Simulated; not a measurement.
Computed with an electronic-structure code.

A structure relaxed at PBE0-D4/def2-TZVP, charge 0, multiplicity 1:

```xyz
9

O     1.382   -0.436   -1.356
Ge    0.301    0.612   -0.441
Cl   -1.293    1.266   -1.746
C    -0.601   -0.342    1.009
Cl    0.584   -0.826    2.240
H     0.927   -1.146   -1.817
H     1.140    1.807    0.003
H    -1.094   -1.236    0.631
H    -1.346    0.301    1.477
```

Question: Give its formula and SMILES.

Answer: CH4Cl2GeO, `[OH][GeH]([Cl])[CH2]Cl`.

Question: Summarise the bond lengths by kind.

Answer: 1 × Ge–O 1.762 Å; 1 × H–O 0.961 Å; 1 × Cl–Ge 2.162 Å; 1 × C–Ge 1.956 Å; 1 × Ge–H 1.526 Å; 1 × C–Cl 1.776 Å; 2 × C–H 1.089 Å.

Wall-clock time of a run on this molecule (9 atoms): PBE0-D4/def2-TZVP relaxation, 50 s. It ran on 4 threads of Arm Neoverse V1. The host was shared, and the program was a development build.
